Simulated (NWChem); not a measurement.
System: C3H7Cu; SMILES of its parts C=C.[Cu][CH3]

Here is an NWChem input.

```
start job
memory heap 200 mb stack 900 mb global 1100 mb
geometry units angstroms noautoz
  Cu     0.324966     0.243686     0.002990
  C      0.270452     2.147995     0.000787
  H     -0.772442     2.503319    -0.028535
  H      0.763104     2.603200    -0.869982
  H      0.715561     2.606083     0.895175
  C      1.099545    -1.566070     0.006864
  C     -0.280873    -1.633154     0.002538
  H      1.670534    -1.701434    -0.910214
  H      1.664814    -1.700272     0.927660
  H     -0.834995    -1.823350     0.920256
  H     -0.829254    -1.824498    -0.918394
end
basis spherical
  * library 6-31g*
end
dft
  xc kt2
  iterations 150
  mulliken
end
task dft energy
```

All runs use the structure optimised with B3LYP/6-31G* (spherical d).

Problem. Predict the main results of this run. (KT2/6-31G* (spherical d).) Quantities: energy (Ha); highest occupied level (eV); orbital gap (eV); dipole (D).

Solution. 
```yaml
energy (Ha): -1768.20
highest occupied level (eV): -4.87
orbital gap (eV): 2.68
dipole (D): 2.73
```
